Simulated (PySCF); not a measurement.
Intended: HBe, charge +1, singlet, geometry from GFN2-xTB (such geometries of metal compounds can be far from the true shape), BLYP/cc-pVDZ run with PySCF.

Input for PySCF:
```python
from pyscf import gto, scf, dft

mol = gto.M(
    atom='''
Be   -0.00000000   -0.00000000   -0.52826736
H     0.00000000    0.00000000    2.11306942
''',
    basis='cc-pvdz',
    charge=1,
    spin=0,
    verbose=3,
)

mf = dft.RKS(mol)
mf.xc = 'blyp'
mf.kernel()
```

What the program printed (banner, timings and long lists left out):

```
converged SCF energy = -14.8345402316628
```

Problem. Find the mistake and give the fix.

Solution. Coordinates in bohr were typed where the program reads ångström. The run ends without an error, but with the wrong result: -14.83454 Eh against -14.93409 Eh for the correct input (62.47 kcal/mol). Signs: nuclear repulsion 0.80 Eh in place of 1.51 Eh. Mend: convert the coordinates to ångström or declare the unit.
```diff
     atom='''
-Be   -0.00000000   -0.00000000   -0.52826736
-H     0.00000000    0.00000000    2.11306942
+Be   -0.000000   -0.000000   -0.279547
+H     0.000000    0.000000    1.118188
 ''',
```
